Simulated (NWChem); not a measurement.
System: AlH2OClF2; SMILES of its parts O.[F][Al]([Cl])[F]

NWChem input:

```
start job
memory heap 200 mb stack 900 mb global 1100 mb
geometry units angstroms noautoz
  Al     0.083247    -0.187095     0.163663
  F      1.648720    -0.775550    -0.046694
  F     -0.972882    -1.152382     1.054818
  Cl    -0.203647     1.896079     0.195209
  O     -0.543664    -0.902265    -1.573630
  H     -1.208934    -1.587469    -1.347015
  H      0.226559    -1.380916    -1.949248
end
basis spherical
  * library 6-31g*
end
dft
  xc b3lyp
  iterations 150
  vectors input atomic output neutral.movecs
end
task dft energy
charge 1
dft
  odft
  mult 2
  vectors input atomic output cation.movecs
end
task dft energy
```

Excerpt of the output:

```
             Northwest Computational Chemistry Package (NWChem) 7.3.0
             --------------------------------------------------------

 CS  symmetry detected

                             Geometry "geometry" -> ""
                             -------------------------

 Output coordinates in angstroms (scale by  1.889725989 to convert to a.u.)

  No.       Tag          Charge          X              Y              Z
 ---- ---------------- ---------- -------------- -------------- --------------
    1 Al                  13.0000     0.23942634    -0.20309536     0.00000000
    2 F                    9.0000     0.73530486    -0.93682701     1.43423551
    3 F                    9.0000     0.73530486    -0.93682701    -1.43423551
    4 Cl                  17.0000    -0.07245153     1.87672417     0.00000000
    5 O                    8.0000    -1.51488997    -1.12235959     0.00000000
    6 H                    1.0000    -1.49861707    -1.71115416    -0.78517312
    7 H                    1.0000    -1.49861707    -1.71115416     0.78517312

 Effective nuclear repulsion energy (a.u.)     297.5999134888

      Symmetry information
      --------------------

 Group name             Cs
 Group number              2
 Group order               2
 No. of unique centers     5

                                 NWChem DFT Module
                                 -----------------

 Summary of "ao basis" -> "ao basis" (spherical)
 ------------------------------------------------------------------------------
       Tag                 Description            Shells   Functions and Types
 ---------------- ------------------------------  ------  ---------------------
 Al                          6-31g*                  8       18   4s3p1d
 F                           6-31g*                  6       14   3s2p1d
 Cl                          6-31g*                  8       18   4s3p1d
 O                           6-31g*                  6       14   3s2p1d
 H                           6-31g*                  2        2   2s

      Symmetry analysis of basis
      --------------------------

        a'         52
        a"         30

            General Information
            -------------------
          SCF calculation type: DFT
          Wavefunction type:  closed shell.
          No. of atoms     :     7
          No. of electrons :    58
           Alpha electrons :    29
            Beta electrons :    29
          Charge           :     0
          Spin multiplicity:     1
          Use of symmetry is: on ; symmetry adaption is: on
          Maximum number of iterations: 150
          AO basis - number of functions:    82
                     number of shells:    38
          Convergence on energy requested:  1.00D-06
          Convergence on density requested:  1.00D-05
          Convergence on gradient requested:  5.00D-04

              XC Information
              --------------
                         B3LYP Method XC Potential
                     Hartree-Fock (Exact) Exchange  0.200
                        Slater Exchange Functional  0.800 local
                    Becke 1988 Exchange Functional  0.720 non-local
              Lee-Yang-Parr Correlation Functional  0.810
                  VWN I RPA Correlation Functional  0.190 local

             Grid Information
             ----------------
          Grid used for XC integration:  medium
          Radial quadrature: Mura-Knowles
          Angular quadrature: Lebedev.
          Tag              B.-S. Rad. Rad. Pts. Rad. Cut. Ang. Pts.
          ---              ---------- --------- --------- ---------
          Al                  1.25       88           8.0       590
          F                   0.50       49           9.0       434
          Cl                  1.00       88          10.0       590
          O                   0.60       49           9.0       434
          H                   0.35       45          10.0       434
          Grid pruning is: on
          Number of quadrature shells:   319
          Spatial weights used:  Erf1

      Superposition of Atomic Density Guess
      -------------------------------------

 Sum of atomic energies:        -975.80471477

      Non-variational initial energy
      ------------------------------

 Total energy =    -976.463646
 1-e energy   =   -1946.812229
 2-e energy   =     672.748670
 HOMO         =      -0.467241
 LUMO         =      -0.015068

      Symmetry analysis of molecular orbitals - initial
      -------------------------------------------------

  Numbering of irreducible representations:

     1 a'          2 a"

  Orbital symmetries:

     1 a'          2 a'          3 a'          4 a"          5 a'
     6 a'          7 a'          8 a'          9 a"         10 a'
    11 a"         12 a'         13 a'         14 a'         15 a"
    16 a'         17 a'         18 a"         19 a'         20 a"
    21 a'         22 a'         23 a"         24 a"         25 a'
    26 a'         27 a'         28 a"         29 a'         30 a'
    31 a'         32 a"         33 a'         34 a"         35 a'
    36 a'         37 a'         38 a"         39 a'

   convergence    iter        energy       DeltaE   RMS-Dens  Diis-err
 ---------------- ----- ----------------- --------- --------- ---------
 d= 0,ls=0.0,diis     1   -978.8649870572 -1.28D+03  1.81D-02  1.09D+00
 d= 0,ls=0.0,diis     2   -978.7929688856  7.20D-02  9.24D-03  2.27D+00
 d= 0,ls=0.0,diis     3   -978.9774538075 -1.84D-01  1.34D-03  2.47D-02
 d= 0,ls=0.0,diis     4   -978.9790049967 -1.55D-03  6.09D-04  5.45D-03
 d= 0,ls=0.0,diis     5   -978.9795765106 -5.72D-04  1.06D-04  3.33D-04
  Resetting Diis
 d= 0,ls=0.0,diis     6   -978.9796044884 -2.80D-05  4.46D-05  1.73D-05
 d= 0,ls=0.0,diis     7   -978.9796068240 -2.34D-06  1.01D-05  3.02D-07
 d= 0,ls=0.0,diis     8   -978.9796068117  1.22D-08  5.23D-06  4.37D-07

[...]
```

Level: B3LYP/6-31G* (spherical d), vertical spin-unrestricted ions. Coordinates come from a PBE-D3(BJ)/def2-SVP optimisation. B3LYP is NWChem's, with the RPA form of VWN correlation.
